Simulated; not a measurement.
Input (CAM-B3LYP/def2-TZVPD):

Input:
```yaml
crystal:
  periodic: [false, false, false]
  atoms:
    - {symbol: K, position_ang: [-0.00000000, -0.00000000, -0.77636802]}
    - {symbol: O, position_ang: [0.00000000, 0.00000000, 1.53236270]}
    - {symbol: H, position_ang: [0.00000000, 0.00000000, 2.49209083]}
basis:
  gaussian:
    orbitals: def2-TZVPD
hamiltonian:
  xc: {name: CAM-B3LYP}
total_charge: -1
magnetization: {spin_polarized: true, initial_magnetization: 1}
output: {forces: true}
```

End of the output:

```
WARN dft: RAYON_NUM_THREADS=1 ignored (pool sized by the plan → 1); use --threads N
Functional definition: CAM-B3LYP
integrals: 0.02 GiB planned
603 factors; their error is unknown
integrals: 0.06 GiB planned
227 factors; integrals over basis functions are off by at most 2.7e-5 eV
mean field: 0.33 GiB planned
mean field evaluation 1: about -18378.7790 eV, gradient 3.9e1 eV
mean field evaluation 2: about -18364.5027 eV, gradient 8.2e1 eV
mean field evaluation 4: about -18389.3720 eV, gradient 7.4e0 eV
mean field evaluation 8: about -18389.7664 eV, gradient 2.8e-1 eV
mean field evaluation 16: about -18389.8369 eV, gradient 1.9e-3 eV
mean field evaluation 32: about -18386.1385 eV, gradient 4.4e-3 eV
mean field -18389.83691491 eV, -675.8140415439 hartree, gradient 3.4e-5 eV, S^2 0.750027; 3 other end points of the search recorded, 0 dependent functions left out
the calculation of the forces begins
reference -18389.83702350 eV, -675.8140455342 hartree; 15, 14 occupied and 70, 71 virtual orbitals, 603 factors
Total energy: -18389.83702350 eV, -675.8140455342 hartree
Atom 0 at    -0.000000    -0.000000    -0.776368 Å, force     0.000000    -0.000000    -0.103354 eV/Å
Atom 1 at     0.000000     0.000000     1.532363 Å, force    -0.000000     0.000000     0.235160 eV/Å
Atom 2 at     0.000000     0.000000     2.492091 Å, force     0.000000    -0.000000    -0.131806 eV/Å
Dipole moment:     0.000000    -0.000000     0.938659 e Å
```
